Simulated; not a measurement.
## One molecule, several partners

CO₂ beside different partners, each pair relaxed from a docking trial to one local arrangement, named by its closest contact against the van der Waals radii; a more strongly bound one may exist. Pairs that react, share a proton or have a doubtful reference are left out. Counterpoise interaction energies from the frozen fragments; negative means bound. Gas-phase electronic energies, without zero-point energy, by CCSD(T) at an estimated basis limit (MP2 extrapolated from triple and quadruple zeta, plus CCSD(T) − MP2 in triple zeta); the program, def2-TZVPPD and QZVPPD, frozen cores, on PBE0-D4/def2-TZVP structures. Extrapolation: Hartree–Fock as exp(−7.88 √X), correlation as X^−2.97.

```tsv
partner	closest contact, atom of CO₂ first (Å)	interaction energy (kcal/mol)
C₂H₆Se (SMILES C[Se]C)	C···Se 3.45	-2.93
CO	C···O 3.13	-0.77
CH₃F (SMILES CF)	C···F 2.84	-2.31
SiH₄	O···Si 3.52	-1.01
HCl	O···H 2.19	?
H₂S	C···S 3.41	-1.65
```

Question: What is the interaction energy with HCl? (Judge from chemistry; the value comes from the calculation.)

Answer: The calculation gives: -1.83 kcal/mol. It counts from the two fragments frozen as in the pair.

T1 diagnostic: at most 0.019. The filled d shells of Se are correlated in sets not built for that, so values that involve them are less sure.

For scale, one of the runs: CCSD(T)/def2-TZVPPD, 350 basis functions (an equivalent command: `dft run in.yaml --threads 2 --backend cuda`). Time: 15 s of wall clock on 2 CPU threads and a share of one NVIDIA H100; the host was shared. Peak host memory: 0.86 GiB.
